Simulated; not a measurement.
Ag(IH)Br (C₃H₄AgBrN₂). Charge 0, multiplicity 1. Geometry PBE0-D4/def2-SVP, basis def2-TZVP.

```json
{"run": "A", "HOMO (eV)": "-4.93", "LUMO (eV)": "-1.57"}
{"run": "B", "HOMO (eV)": "-6.13", "LUMO (eV)": "-0.72"}
{"run": "C", "HOMO (eV)": "-5.01", "LUMO (eV)": "-1.66"}
{"run": "D", "HOMO (eV)": "-8.79", "LUMO (eV)": "2.09"}
```

In the def2 sets Ag takes a core potential; there is no spin–orbit coupling.

**Question.** The runs used HF, PBE, PBE0, revPBE. Estimate which is which.

**Answer.** A revPBE (0 % exact exchange); B PBE0 (25 % exact exchange); C PBE (0 % exact exchange); D HF (100 % exact exchange). Exact exchange lowers occupied and raises empty levels; among semilocal functionals meta-GGAs tend to open the gap a little, and such runs are hard to tell apart. The gap grows from 3.34 eV (PBE) to 10.87 eV (HF).

Cost: 4 timed runs behind this (inputs of 11 atoms) needed 4.9 to 11 s of wall time each, on 4 threads of Arm Neoverse V1. Among them: PBE0-D4/def2-TZVP single point, 11 s. The hosts were shared, and the program was a development build.
